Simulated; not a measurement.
Charge is removed step by step from the 7s1/2 level of Lr+, starting from [Rn] 5f14 7s2. All-electron calculation, Dirac Kohn-Sham, PBEsol, spin-unpolarised, spherical densities, finite nucleus; Fermi nuclear charge, rms radius 5.95 fm (estimated from 0.836 A^(1/3) + 0.57 fm). Program: a radial shooting solver on a logarithmic mesh with Libxc functionals.

removed (e)  E - E(0) (eV)  eigenvalue (eV)  E minus straight line (eV)
0                    0.000          -11.491                       0.000
0.25                 3.077          -13.126                      -0.625
0.5                  6.566          -14.791                      -0.838
0.75                10.474          -16.481                      -0.632
1                   14.808          -18.195                       0.000

Removing the whole electron costs 14.808 eV by Delta-SCF, against 11.491 eV from minus the eigenvalue at the starting occupation. Slater's transition state (half an electron removed) gives 14.791 eV. Integrating minus the eigenvalue over the occupation (Janak's theorem) gives 14.808 eV. The mean slope of the eigenvalue, de/dn, is 6.70 eV per electron. Ionisation energy of Lr+ in the NIST Atomic Spectra Database: 14.54 eV (theoretical).

Beside tabulated values, note that spin-unpolarised runs miss the spin-polarisation part of the exchange energy of open shells.

Run times: 5 timed runs behind this needed 0.26 to 0.27 s of wall time each (median 0.27 s), on one thread (processor not recorded).
